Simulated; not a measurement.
C$_{2}$H$_{6}$N, doublet, at a GFN2-xTB geometry; SVWN5/def2-SVP run with an electronic-structure code.

This input is right and runs as meant.

Input for the program:
Input:
```yaml
crystal:
  periodic: [false, false, false]
  atoms:
    - {symbol: C, position_ang: [1.23129600, -0.25669769, -0.09655273]}
    - {symbol: C, position_ang: [-0.05799116, 0.17393746, 0.49940779]}
    - {symbol: N, position_ang: [-1.20100732, 0.14966202, -0.31016964]}
    - {symbol: H, position_ang: [1.64723200, 0.48863493, -0.78864494]}
    - {symbol: H, position_ang: [1.96813276, -0.42204686, 0.68733552]}
    - {symbol: H, position_ang: [1.10338449, -1.18365188, -0.65721155]}
    - {symbol: H, position_ang: [-0.05524989, 0.94758192, 1.24931036]}
    - {symbol: H, position_ang: [-2.06668125, 0.26362547, 0.19896649]}
    - {symbol: H, position_ang: [-1.22959588, -0.64521633, -0.93569883]}
basis:
  gaussian:
    orbitals: def2-SVP
hamiltonian:
  xc: {name: SVWN5}
magnetization: {spin_polarized: true, initial_magnetization: 1}
```

It converges to -133.20316 Eh.

Edit:
Input:
```diff
   atoms:
-    - {symbol: C, position_ang: [1.23129600, -0.25669769, -0.09655273]}
-    - {symbol: C, position_ang: [-0.05799116, 0.17393746, 0.49940779]}
-    - {symbol: N, position_ang: [-1.20100732, 0.14966202, -0.31016964]}
-    - {symbol: H, position_ang: [1.64723200, 0.48863493, -0.78864494]}
-    - {symbol: H, position_ang: [1.96813276, -0.42204686, 0.68733552]}
-    - {symbol: H, position_ang: [1.10338449, -1.18365188, -0.65721155]}
-    - {symbol: H, position_ang: [-0.05524989, 0.94758192, 1.24931036]}
-    - {symbol: H, position_ang: [-2.06668125, 0.26362547, 0.19896649]}
-    - {symbol: H, position_ang: [-1.22959588, -0.64521633, -0.93569883]}
+    - {symbol: C, position_ang: [2.32681222, -0.48508833, -0.18245822]}
+    - {symbol: C, position_ang: [-0.10958741, 0.32869416, 0.94374395]}
+    - {symbol: N, position_ang: [-2.26957491, 0.28282023, -0.58613567]}
+    - {symbol: H, position_ang: [3.11281734, 0.92338619, -1.49032295]}
+    - {symbol: H, position_ang: [3.71923189, -0.79755298, 1.29887589]}
+    - {symbol: H, position_ang: [2.08509450, -2.23677788, -1.24194984]}
+    - {symbol: H, position_ang: [-0.10440716, 1.79067031, 2.36085443]}
+    - {symbol: H, position_ang: [-3.90546155, 0.49817994, 0.37599217]}
+    - {symbol: H, position_ang: [-2.32359946, -1.21928215, -1.76821452]}
 basis:
```

Question: Predict the outcome of the edited job.

Answer: Coordinates in bohr were typed under position_ang. The run ends without an error, but with the wrong result: -132.09877 Eh against -133.20316 Eh for the correct input (693.0 kcal/mol). Signs: <S^2> 1.67 in place of 0.75.

Edit:
```diff
 magnetization: {spin_polarized: true, initial_magnetization: 1}
+total_charge: 0.5
```

Question: Predict the outcome of the edited job.

Answer: The charge isn't a whole number. The program stops before any SCF cycle: `Error: invalid value for 'total_charge': a molecule in open space takes a whole number`.

Edit:
```diff
   xc: {name: SVWN5}
-magnetization: {spin_polarized: true, initial_magnetization: 1}
+magnetization: {spin_polarized: true, initial_magnetization: 2}
```

Question: What does the program do after this edit?

Answer: initial_magnetization was given the multiplicity, not the unpaired electrons. The program stops before any SCF cycle: `Error: a molecule whose nuclei and cores have a total charge of 25 cannot have a net charge of 0 together with 2 unpaired electrons`.

Edit:
```diff
-    - {symbol: H, position_ang: [1.96813276, -0.42204686, 0.68733552]}
+    - {symbol: H, position_ang: [1.45234703, -0.30630244, 0.13861374]}
```

Question: Predict the outcome of the edited job.

Answer: Two atoms were placed far too close. The run ends without an error, but with the wrong result: -130.29233 Eh against -133.20316 Eh for the correct input (2.91 Eh).
